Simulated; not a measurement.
Start from `C[O][Al]([NH2])[SiH3]` and change one atom or group to get `C[O][AlH][NH2]`.

PBE0-D4/def2-TZVP geometries, multiplicity 1. Each molecule was computed in one conformer, which needn't be the lowest.

| property | `C[O][Al]([NH2])[SiH3]` |
| --- | --- |
| size of the dipole moment (ωB97M-V/def2-TZVPP) / D | 0.66 |
| LUMO energy (PBE/def2-TZVPP) / eV | -1.36 |
| HOMO energy (ωB97M-V/def2-TZVPP) / eV | -9.63 |
| LUMO energy (B3LYP/def2-TZVPP) / eV | -0.77 |
| HOMO–LUMO gap (PBE/def2-TZVPP) / eV | 4.62 |
| LUMO energy (PBE0/def2-TZVPP) / eV | -0.61 |

(1) What does the change do to each property? (Estimate.)

## Answers

(1) Computed: 
```csv
property,`C[O][AlH][NH2]`,shift
size of the dipole moment (ωB97M-V/def2-TZVPP) / D,0.37,-0.29
LUMO energy (PBE/def2-TZVPP) / eV,-0.61,0.75
HOMO energy (ωB97M-V/def2-TZVPP) / eV,-9.69,-0.06
LUMO energy (B3LYP/def2-TZVPP) / eV,-0.07,0.70
HOMO–LUMO gap (PBE/def2-TZVPP) / eV,5.28,0.66
LUMO energy (PBE0/def2-TZVPP) / eV,0.15,0.76
```

With PBE0 the HOMO rises by 0.08 eV and the LUMO rises by 0.76 eV, so the gap widens by about 0.68 eV. PBE moves the HOMO by 0.08 eV and ωB97M-V by -0.06 eV. Dipoles are sizes alone; their direction can turn.

B3LYP here is the variant with VWN-RPA as its local correlation; programs differ in this.

Positive LUMOs are unbound, so they and the gaps depend on the basis.

Wall-clock times of runs on species here (10 to 13 atoms): PBE0-D4/def2-TZVPP single point (2 runs), 4.1 to 5.5 s each; PBE0-D4/def2-TZVP relaxation (2 runs), 83 s to 2 min each. They ran on 2 to 4 threads of Arm Neoverse V1 (where recorded). Some hosts were shared with other jobs. The program was a development build.
